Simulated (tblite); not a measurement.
Start geometry of `C[C]1OC(=S)O[C+]1F` [radical] from a force field or distance geometry (Å):
```
atom  x, y, z in Å
C1    -1.2213   -0.7073   -0.1104
C2    -0.4436    0.4155   -0.8121
O3     0.8459   -0.1431   -1.1616
C4     1.6007   -0.1939    0.0075
S5     2.8533   -1.2185    0.3272
O6     1.0659    0.7795    0.8698
C7     0.0027    1.4250    0.2089
F8    -0.4943    2.6674    0.4538
H9    -0.5296   -1.3838    0.4402
H10   -1.7273   -1.3204   -0.8865
H11   -1.9469   -0.3177    0.6373
```

Task: What comes out of this run: GFN2-xTB geometry optimisation, gas phase in tblite?

Result: 
```
atom  x, y, z in Å
C1    -1.565   -0.711   -0.178
C2    -0.249   -0.092   -0.021
O3     0.903   -0.791   -0.218
C4     1.934    0.017   -0.013
S5     3.530   -0.422   -0.144
O6     1.506    1.232    0.315
C7     0.157    1.178    0.316
F8    -0.510    2.241    0.610
H9    -1.596   -1.674    0.336
H10   -1.765   -0.922   -1.232
H11   -2.342   -0.053    0.203
```

The energy falls by 352.6 kJ/mol over 47 L-BFGS steps, the largest force on an atom goes from 3.95 to 0.009 eV/Å, and the atoms move by 0.783 Å rms after alignment. The bond that changes most is C2–C7 (ends: carbon bonded to 2 C and O; carbon bonded to C, F and O), which shortens by 0.128 Å. Bonds longer at the end by more than 0.005 Å: 1 of 11; shorter: 10. Among the angles that change most is C1–C2–C7, from 109.3° to 133.1°. Among the dihedrals that turn most is C1–C2–C7–O6, from 75° to 180°. Rotational constants go from 3311, 1202, 997.8 to 3547, 1211, 907.7 MHz. The orientation of the end geometry is arbitrary; only internal coordinates are fixed.

Its GFN2-xTB frequencies are all real (lowest 70 cm⁻¹).

These are computed values.

Wall times with 11 atoms in the input: GFN2-xTB geometry optimisation, 0.24 s; GFN2-xTB harmonic vibrations run, 0.28 s. They ran on one thread of Arm Neoverse V2. This isn't a like-for-like benchmark. The hosts were shared with other jobs.
